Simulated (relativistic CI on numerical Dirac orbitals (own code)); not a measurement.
**Line list: Electric-dipole lines, Hs V**

Method of calculation: Dirac-Coulomb-Breit CI, orbitals from a KLI potential per configuration, QED by a radiative potential, valence Slater integrals scaled by 0.85, P86 correlation energy added to each configuration (own radial code, finite nucleus).

Configurations in the expansion (outside the closed core [Xe] 4f14 5d10 5f14 6s2): 6p6 6d4, 6p6 6d3 7s, 6p6 6d3 7p, 6p6 6d3 6f, 6p6 6d2 7s 7p, 6p6 6d3 7d, 6p6 6d3 8s, 6p6 6d3 8p, 6p5 6d5, 6p6 6d2 6f 7s, 6p6 6d3 9s, 6p6 6d3 8d, 6p6 6d3 7f, 6p6 6d3 5g, 6p6 6d3 9p, 6p6 6d3 9d, 6p6 6d2 7p 8s, 6p6 6d2 5g 6f, 6p5 6d4 7s, 6p6 6d2 5g 7p, 6p6 6d2 6f 8s, 6p6 6d2 7s2, 6p6 6d 7s2 7p, 6p6 6d 6f 7s2, 6p6 6d 7s2 7d, 6p6 6d 7s2 8s, 6p6 6d 7s2 8p, 6p6 6d2 6f2, 6p6 6d 6f2 7s, 6p6 6d 6f2 7p, 6p6 6d 6f3, 6p6 6d 6f2 7d, 6p6 6d 6f2 8s, 6p6 6d 6f2 8p, 6p6 6d2 7s 8s, 6p6 6d 7s 7p 8s, 6p6 6d 6f 7s 8s, 6p6 6d 7s 7d 8s, 6p6 6d 7s 8s2, 6p6 6d 7s 8s 8p, 6p6 6d2 7p2, 6p6 6d 7s 7p2, 6p6 6d 7p3, 6p6 6d 6f 7p2, 6p6 6d 7p2 7d, 6p6 6d 7p2 8s, 6p6 6d 7p2 8p, 6p6 6d2 6f 7p, 6p6 6d 6f 7s 7p, 6p6 6d 6f 7p 7d, 6p6 6d 6f 7p 8s, 6p6 6d 6f 7p 8p, 6p6 6d2 8s2, 6p6 6d 7p 8s2, 6p6 6d 6f 8s2, 6p6 6d 7d 8s2, 6p6 6d 8s2 8p. Double excitations out of closed p, d and f shells are left out; levels of such configurations are missing from the list, as are those of other unlisted configurations, and high levels can miss mixing partners. These lack a partner that the ground configuration has and come out too high: 6p6 6d3 9s, 6p6 6d3 8d, 6p6 6d3 7f, 6p6 6d3 5g, 6p6 6d3 9p.

| λ vac (Å) | Lower | Upper | A (s⁻¹) | E lower (eV) | E upper (eV) |
| --- | --- | --- | --- | --- | --- |
| 421.14 | 6p6 6d4 5D_1 [2] | 6p6 6d3 6f 5P°_1 [378] | 8.21e+09 | 1.3864 | 30.8268 |
| 421.30 | 6p6 6d4 5D_1 [2] | 6p6 6d3 6f 1D°_2 [377] | 6.35e+09 | 1.3864 | 30.8154 |
| 421.63 | 6p6 6d4 5D_1 [2] | 6p6 6d3 6f 5F°_1 [375] | 8.07e+09 | 1.3864 | 30.7924 |
| 424.61 | 6p6 6d4 3P_0 [1] | 6p6 6d3 6f 3D°_1 [302] | 2.18e+10 | 0.0000 | 29.1998 |
| 426.25 | 6p6 6d4 5D_2 [3] | 6p6 6d3 6f 5F°_2 [400] | 1.04e+10 | 2.2197 | 31.3071 |
| 454.87 | 6p6 6d4 5D_1 [2] | 6p6 6d3 6f 5G°_2 [288] | 5.25e+09 | 1.3864 | 28.6434 |
| 463.38 | 6p6 6d4 5D_2 [3] | 6p6 6d3 6f 3F°_3 [296] | 4.89e+09 | 2.2197 | 28.9762 |
| 471.58 | 6p6 6d4 5D_3 [5] | 6p6 6d3 6f 5H°_4 [294] | 4.16e+09 | 2.6419 | 28.9332 |
| 476.11 | 6p6 6d4 3F_4 [4] | 6p6 6d3 6f 5I°_5 [286] | 3.97e+09 | 2.5743 | 28.6153 |
| 749.19 | 6p6 6d3 7s 3H_6 [50] | 6p6 6d2 7s 7p 3G°_5 [238] | 6.25e+09 | 9.1135 | 25.6626 |
| 763.51 | 6p6 6d4 1I_6 [30] | 6p6 6d3 7p 1H°_5 [198] | 3.27e+09 | 7.0100 | 23.2488 |
| 768.16 | 6p6 6d3 7s 3G_5 [24] | 6p6 6d2 7s 7p 3G°_4 [177] | 2.95e+09 | 5.9790 | 22.1193 |
| 780.84 | 6p6 6d4 3H_5 [13] | 6p6 6d3 7p 3G°_4 [149] | 2.53e+09 | 4.5703 | 20.4487 |
| 781.92 | 6p6 6d4 1I_6 [30] | 6p6 6d3 7p 3H°_6 [191] | 2.47e+09 | 7.0100 | 22.8663 |
| 785.82 | 6p6 6d4 3H_6 [15] | 6p6 6d3 7p 3G°_5 [153] | 3.88e+09 | 4.9047 | 20.6823 |
| 800.96 | 6p6 6d4 3F_4 [4] | 6p6 6d3 7p 3G°_3 [117] | 1.65e+09 | 2.5743 | 18.0537 |
| 835.71 | 6p6 6d2 7s2 1G_4 [86] | 6p6 6d2 7s 7p 3G°_5 [304] | 6.31e+09 | 14.5165 | 29.3523 |
| 836.98 | 6p6 6d2 7s2 3F_4 [76] | 6p6 6d2 7s 7p 3G°_5 [270] | 5.06e+09 | 12.8542 | 27.6675 |
| 852.11 | 6p6 6d3 7s 5F_3 [14] | 6p6 6d3 7p 5F°_4 [130] | 1.79e+09 | 4.8922 | 19.4426 |
| 857.40 | 6p6 6d3 7s 5F_1 [6] | 6p6 6d3 7p 5D°_1 [112] | 3.86e+09 | 3.4035 | 17.8640 |
| 859.36 | 6p6 6d3 7s 5F_4 [21] | 6p6 6d3 7p 5G°_5 [145] | 1.83e+09 | 5.8617 | 20.2892 |
| 868.51 | 6p6 6d3 7s 3G_5 [24] | 6p6 6d3 7p 3H°_6 [144] | 3.16e+09 | 5.9790 | 20.2544 |
| 888.36 | 6p6 6d3 7s 3H_6 [50] | 6p6 6d3 7p 3I°_7 [195] | 3.86e+09 | 9.1135 | 23.0701 |
| 889.00 | 6p6 6d3 7s 3H_5 [42] | 6p6 6d3 7p 5G°_6 [175] | 3.49e+09 | 8.1046 | 22.0510 |
| 936.40 | 6p6 6d4 3H_4 [10] | 6p6 6d3 7p 3H°_4 [105] | 1.33e+09 | 3.9411 | 17.1816 |
| 959.10 | 6p6 6d4 3H_6 [15] | 6p6 6d3 7p 3I°_6 [111] | 9.32e+08 | 4.9047 | 17.8319 |
| 962.66 | 6p6 6d4 3F_4 [4] | 6p6 6d3 7p 3F°_4 [93] | 1.55e+09 | 2.5743 | 15.4536 |
| 973.02 | 6p6 6d4 5D_2 [3] | 6p6 6d3 7p 5D°_3 [89] | 8.17e+08 | 2.2197 | 14.9619 |
| 983.71 | 6p6 6d4 3P_0 [1] | 6p6 6d3 7p 3D°_1 [74] | 1.31e+09 | 0.0000 | 12.6038 |
| 1185.3 | 6p6 6d3 7p 3H°_6 [144] | 6p6 6d3 7d 3I_7 [370] | 3.68e+09 | 20.2544 | 30.7145 |

Terms are leading LS components. Brackets give the number of a level in order of energy, since labels repeat. The list gives strong lines, with weight on those to low levels, without lines whose two gauges differ by over a factor of 2.5, among the lowest 400 of 11792 levels, so that lines to higher ones, which can be the strongest, are missing. Levels whose partners in the same complex of configurations lie outside the list can be far off, and so can their lines. Rates are taken at the computed energies, electric ones in the length gauge.

At this charge configurations can still be misplaced by up to about 7 % of their energy. Levels and lines within the n = 5 or 6 shells can be off by up to 10 % or somewhat more, and those that change n by about 2 %, since core polarisation is missing.

LS names give the leading component of a level, which can be under half, so a name can repeat, a term be missing and a line seem to break the LS rules.

Cost: the calculation behind this needed 19 s (wall time) on one thread of Arm Neoverse V2. The host was shared, so the time is rough.
